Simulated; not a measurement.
Breaking the Ga1–H2 bond in GaH3O2 (SMILES [OH][GaH][OH]) (multiplicity 1 held, fragments rigid). Energies count from the point at 1.547 Å.
Geometry at that point (charge 0, multiplicity 1):
```xyz
6

Ga    -0.2440    -0.1775    -0.1512
H     -1.3542    -1.0163    -0.8271
O      0.0204     1.5378    -0.5766
H      0.7423     1.9403    -0.0819
O      0.9023    -0.7560     1.1056
H      0.7953    -1.6758     1.3651
```

Restricted levels (R-, RO-) in cc, def2 and unpolarised 6-31G sets keep to the state of the molecule at rest. U- levels take the lowest unrestricted solution at each point, which mixes spins at long bonds. Levels need not reach the same state.

Cores are frozen in the correlated methods. Filled d and f shells under p-block atoms count as core.

Run with Gaussian orbitals.

Problem. One of these levels gives 81.58 kcal/mol for the energy at R = 4.950 Å. Which one is it?
A. R-SCS-MP2/cc-pVDZ
B. R-CCSD(T)/cc-pVDZ
C. U-CCSD/cc-pVDZ
D. U-HF/cc-pVDZ

Solution. C, U-CCSD/cc-pVDZ. The others give 65.32 (U-HF/cc-pVDZ), 99.99 (R-SCS-MP2/cc-pVDZ), 74.31 (R-CCSD(T)/cc-pVDZ). The R-CCSD(T) value is too low because the perturbative triples on a closed-shell reference overshoot at so long a bond and turn the curve over, which is a failure of the method and not the bond's true energy.

Doubts at one or more of the structures used: a spin-contaminated determinant (U-HF/cc-pVDZ, U-CCSD/cc-pVDZ); a restricted determinant that unrestricted orbitals would lower (R-SCS-MP2/cc-pVDZ, R-CCSD(T)/cc-pVDZ); other coupled-cluster roots lie near (R-CCSD(T)/cc-pVDZ); T1 above 0.05 (R-CCSD(T)/cc-pVDZ).
